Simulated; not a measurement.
Results at the PBE0-D4/def2-TZVP geometry: LUMO energy (ωB97M-V/def2-TZVPP) 0.47 eV; ideal-gas entropy at 298 K and 1 bar (rigid rotor, harmonic PBE0-D4/def2-TZVP) 358 J/(mol·K); size of the dipole moment (PBE/def2-TZVPP) 1.69 D.

Each molecule was computed in one conformer, which needn't be the lowest.

Task: Which molecule gave them?
A. `C=[N][AlH][SiH3]`
B. `C[SiH2]C(=O)O`
C. `BrC1BC1`
D. `N=[C]([AlH2])[SiH3]`

Result: A. The others give `BrC1BC1`: 0.07, 306, 1.67; `N=[C]([AlH2])[SiH3]`: -0.52, 346, 1.39; `C[SiH2]C(=O)O`: 1.64, 354, 0.80.

Wall times of runs on species here: PBE0-D4/def2-TZVP vibrational analysis (4 runs), 2.1 to 2.3 min each. They ran on 2 to 4 threads of various Arm Neoverse and Intel Xeon processors. Shared hosts; development build.
